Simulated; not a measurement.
`CC(=N)N` + `[SnH4]` → `C[C](=N)[SnH3]` + NH₃  (formal exchange of groups at a C–N bond)

Gas-phase electronic energies from the program, PBE0-D4/def2-TZVP geometries. CCSD(T)/CBS is the MP2 limit (def2-TZVPP, def2-QZVPP) plus CCSD(T) − MP2 in def2-TZVPP, frozen cores. This one scheme is used for every species. Functionals use def2-TZVPP. def2 core potentials past Kr. For Sn outer-core shells are correlated without core-valence functions, which leaves a few kJ/mol of doubt a bond. Each species was taken in one conformer, which may not be the lowest.

Question: Is it downhill or uphill in electronic energy at CCSD(T)/CBS, and by how much? (Estimate.)

Answer: the program gave: Uphill: ΔE = +9.0 kJ/mol.

Question: What do these levels give: PBE0-D4, ωB97X-V, ωB97M-V, PBE, PBE0, CCSD/def2-TZVPP? (An estimate is asked.)

Answer: Computed: PBE0-D4 28.5, ωB97X-V 29.1, ωB97M-V 25.2, PBE 25.9, PBE0 31.3, CCSD/def2-TZVPP 18.3 kJ/mol.

Largest T1 diagnostic among the species: 0.014.

The D4 term adds −4.8 kJ/mol with B3LYP and −2.8 kJ/mol with PBE0; it sums over pairs of atoms, weighted by their polarisabilities, and B3LYP, whose exchange is more repulsive, gets the larger term. In def2-TZVPP, CCSD(T) changes the Hartree–Fock value by −24.9 kJ/mol (the triples alone add −3.3 kJ/mol) and MP2 changes it by −26.9 kJ/mol.

B3LYP here is the variant with VWN-RPA as its local correlation; programs differ in this.

Wall-clock times of runs on species here (4 to 11 atoms): PBE0-D4/def2-TZVPP single point (4 runs), 0.46 to 3 s each; wB97M-V/def2-TZVPP single point (4 runs), 1.9 to 11 s each; PBE0-D4/def2-TZVP relaxation (4 runs), 2.4 to 75 s each; CCSD(T)/def2-TZVPP single point (4 runs), 1.6 s to 2.4 min each. They ran on 2 to 4 threads of various AMD EPYC and Arm Neoverse processors. The hosts were shared, so the times are rough. The program was a development build.
